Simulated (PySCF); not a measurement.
C5H7FO.
Geometry (PBE0-D3(BJ)/def2-SVP, Å), atoms numbered from 1 in this order:
```xyz
14
C5H7FO angstrom
C      2.095   -0.446   -0.365
C      0.664   -0.141   -0.132
C     -0.114    0.849   -0.605
C     -1.442    0.756    0.062
F     -1.602    1.746    1.027
C     -1.348   -0.622    0.712
O      0.027   -0.993    0.704
H      2.210   -1.456   -0.788
H      2.547    0.286   -1.045
H      2.639   -0.431    0.592
H      0.201    1.646   -1.274
H     -2.311    0.845   -0.610
H     -1.911   -1.375    0.137
H     -1.716   -0.600    1.747
```

Computed, not measured: TDDFT wB97X-D/def2-SVPD, vertical, gas phase, core orbitals frozen in the response in PySCF.

Kohn–Sham orbitals with the atoms that hold most of them (Löwdin shares over 4%, at most four atoms; ? is withheld):

| orbital | ε (eV) | atoms |
| --- | --- | --- |
| LUMO+2 | 2.82 | C1 16%, C6 13%, H13 12%, H9 9% |
| LUMO+1 | 2.33 | C1 19%, C3 13%, C2 10%, C6 10% |
| LUMO | 2.02 | ? |
| HOMO | ? | C3 36%, O7 23%, C2 20%, C4 5% |
| HOMO-1 | -11.25 | ? |
| HOMO-2 | -11.62 | F5 38%, C4 18%, H12 11%, O7 10% |
| HOMO-3 | -11.76 | O7 23%, C6 14%, C3 10%, C4 9% |

Q: Which atoms hold the LUMO, and with what shares?

A: C2 (bonded to 2 C and O) 30%; C3 (bonded to 2 C and H) 20%; C4 (bonded to 2 C, F and H) 9%; C1 (bonded to C and 3 H) 7%.

Q: Give the leading atoms of the HOMO-1.

A: F5 (bonded to C) 28%; C6 (bonded to C, O and 2 H) 17%; O7 (bonded to 2 C) 16%; C4 (bonded to 2 C, F and H) 14%. By element: carbon 30% or more, fluorine 28%, oxygen 16%.

Q: What is the HOMO energy, and the HOMO–LUMO gap?

A: ε(HOMO) = -8.59 eV; the gap is 10.61 eV (0.3900 hartree).

Q: The HOMO–LUMO gap is 10.61 eV. Where does the response calculation put the lowest singlet, and from which orbitals?

A: S1 is at 6.37 eV (f = 0.226), 4.24 eV below the gap, made of HOMO→LUMO (92%). 

Q: One configuration dominates each of S1, S2 and S6. Which, and how do the shares of the two leading atoms of either orbital change from the occupied to the empty one?

A: 
- S1 (6.37 eV, f 0.226), HOMO→LUMO (92%): C3 36% → 20%, O7 23% → at most 8%, C2 20% → 30%
- S2 (6.69 eV, f 0.024), HOMO→LUMO+1 (87%): C3 36% → 13%, O7 23% → at most 10%, C1 at most 5% → 19%
- S6 (8.32 eV, f 0.022), HOMO-1→LUMO (80%): F5 28% → at most 8%, C6 17% → at most 8%, C2 at most 14% → 30%, C3 at most 14% → 20%

Löwdin shares depend on the basis, the more so with diffuse functions.

On Arm Neoverse V1, one thread, on a shared host, this took 64 s wall.

One conformer stands for the species.
